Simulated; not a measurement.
Isolated molecules relaxed with PBE0-D4/def2-TZVP; ΔE leaves out vibrations. CBS: MP2 limit from def2 TZ/QZ plus the TZ coupled-cluster correction, frozen cores. DFT in def2-TZVPP. B3LYP here is the variant with VWN-RPA as its local correlation; programs differ in this. For Ge outer-core shells are correlated without core-valence functions, which leaves a few kJ/mol of doubt a bond. Scalar relativity is left out up to krypton. Each species was taken in one conformer, which may not be the lowest.

`CC(C)(C)[O][Cu]` + `[F][Ge][N]([SiH3])[SiH3]` → `[SiH3][N]([SiH3])[Cu]` + `CC(C)(C)[O][Ge][F]`  (redistribution)

`CC(C)(C)[O][Cu]`:

```xyz
15

C     1.073   -0.421    0.839
C    -0.085   -0.185   -0.126
C    -1.408   -0.208    0.643
C     0.083    1.166   -0.816
O    -0.169   -1.217   -1.066
Cu    1.213   -1.513   -2.178
H     0.972   -1.403    1.308
H     1.121    0.339    1.623
H     2.023   -0.402    0.290
H    -2.239   -0.055   -0.048
H    -1.437    0.572    1.409
H    -1.538   -1.179    1.124
H    -0.727    1.321   -1.532
H     0.087    1.997   -0.105
H     1.032    1.186   -1.365
```

`[F][Ge][N]([SiH3])[SiH3]`:

```xyz
11

F     1.246   -2.066   -1.623
Ge    1.996   -1.031   -0.395
N     0.438   -0.133    0.004
Si    0.457    1.116    1.216
Si   -1.062   -0.519   -0.821
H     1.854    1.209    1.725
H     0.056    2.428    0.646
H    -0.453    0.790    2.343
H    -0.964   -0.264   -2.277
H    -2.093    0.390   -0.246
H    -1.475   -1.921   -0.572
```

`[SiH3][N]([SiH3])[Cu]`:

Z-matrix (Å, degrees):
```
Si
Cu 1 3.005
N 1 1.710 2 33.3
H 1 1.493 2 86.9 3 -137.7
H 1 1.492 2 141.9 3 -21.4
H 1 1.495 2 101.4 3 116.8
Si 2 3.005 1 61.3 3 -6.0
H 7 1.492 2 141.9 1 27.5
H 7 1.493 2 86.9 1 143.8
H 7 1.495 2 101.4 1 -110.8
```

`CC(C)(C)[O][Ge][F]`:

Z-matrix (Å, degrees):
```
C
C 1 1.520
H 1 1.092 2 110.3
H 1 1.092 2 110.6 3 120.2
H 1 1.092 2 110.3 3 -119.7
C 2 1.522 1 110.6 3 178.2
C 2 1.522 1 110.6 3 -58.4
O 2 1.435 1 105.7 3 59.9
H 6 1.092 2 110.3 1 60.1
H 6 1.092 2 110.2 1 -59.3
H 6 1.091 2 110.7 1 -179.9
H 7 1.091 2 110.7 1 180.0
H 7 1.093 2 110.3 1 -60.0
H 7 1.092 2 110.1 1 59.3
Ge 8 1.758 2 135.8 1 -180.0
F 15 1.774 8 101.2 2 -0.0
```

Question: Is it downhill or uphill in electronic energy at CCSD(T)/CBS, and by how much? (Best estimate.)

Answer: the program gave: Downhill: ΔE = -37.3 kJ/mol.

Question: What do these levels give: r2SCANh-D4, B2PLYP, B3LYP, r2SCANh, r2SCAN0, MP2/def2-SVP, CCSD(T)/def2-SVP, HF/def2-TZVPP, MP2/def2-TZVPP, CCSD/def2-TZVPP, CCSD(T)/def2-TZVPP, CCSD/CBS(def2)? (Best estimate.)

Answer: the program gave: r2SCANh-D4 -36.1, B2PLYP -40.5, B3LYP -39.1, r2SCANh -36.0, r2SCAN0 -39.2, MP2/def2-SVP -48.1, CCSD(T)/def2-SVP -42.6, HF/def2-TZVPP -47.4, MP2/def2-TZVPP -45.2, CCSD/def2-TZVPP -40.4, CCSD(T)/def2-TZVPP -39.5, CCSD/CBS(def2) -38.1 kJ/mol.

Largest T1 diagnostic among the species: 0.029, so the coupled-cluster value is less sure than usual.

From PBE to PBE0 (25 % exact exchange), in def2-TZVPP and without D4, ΔE moves by −7.6 kJ/mol. Leaving LDA and LC-ωPBE aside and taking each functional with its dispersion term where it has one, the values, not all of them listed here, spread over 15.0 kJ/mol, from BHLYP-D4 to revPBE-D4.

Wall times of runs on species here (10 to 16 atoms): revPBE-D4/def2-TZVPP single point (4 runs), 1.8 to 3.2 s each on 2 to 8 threads, plus one NVIDIA H100 GPU for 2 of the runs; PBE-D4/def2-TZVPP single point (4 runs), 2.1 to 4 s each on 2 to 8 threads, plus one NVIDIA H100 GPU for 2 of the runs; BHLYP-D4/def2-TZVPP single point (4 runs), 1.8 to 5.5 s each on 2 to 8 threads, plus one NVIDIA H100 GPU for 2 of the runs; CCSD(T)/def2-SVP single point (2 runs), 1.7 to 7 s each on 3 to 8 threads, plus one NVIDIA H100 GPU for one of the runs; PBE0-D4/def2-TZVP relaxation (4 runs), 12 to 41 s each on 2 to 8 threads, plus one NVIDIA H100 GPU for 2 of the runs; PBE0-D4/def2-TZVP vibrational analysis (4 runs), 1.9 to 2.9 min each on 2 to 8 threads, plus one NVIDIA H100 GPU for 2 of the runs. They ran on various AMD EPYC and Arm Neoverse processors (where recorded). Some hosts and some GPUs were shared with other jobs. The program was a development build.
